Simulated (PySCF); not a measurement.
# Ionisation energy of Rf⁸⁸⁺ by level of theory

Rf⁸⁸⁺ [Ne] 3s2 3p4 (3P) → Rf⁸⁹⁺ [Ne] 3s2 3p3 (4S), as a difference of total energies. Calculation: PySCF 2.14, in an even-tempered Gaussian basis (16 s from 34 bohr⁻², ratio 2.5; 13 p from 44 bohr⁻², ratio 2.5; 4 d from 170 bohr⁻², ratio 2.7; 4 f from 260 bohr⁻², ratio 2.7); scalar relativity by spin-free X2C-1e. Correlated levels: outer shells: 1s2 frozen; virtual orbitals above 40 to 60 times the deepest correlated orbital energy dropped. The calculations carry no spin-orbit coupling.

| method | ionisation energy (eV) |
| --- | --- |
| UHF | 13920.6 |
| MP2 (outer shells) | 13922.2 |
| SCS-MP2 (outer shells) | 13922.3 |
| CCSD (outer shells) | 13922.2 |
| CCSD(T) (outer shells) | 13922.2 |

Spin-orbit coupling is strong in these open shells (close to jj coupling). The scalar numbers leave it out and a first-order estimate fails, so it can dominate the gap to the real levels.

The ground level that NIST lists for one species does not belong to the high-spin term computed here, so part of any gap is the choice of state.

Breit and QED terms and the two-electron picture change are absent.

For comparison: 13400 ± 300 eV (theoretical estimate listed by NIST; NIST Atomic Spectra Database, ionization energies).
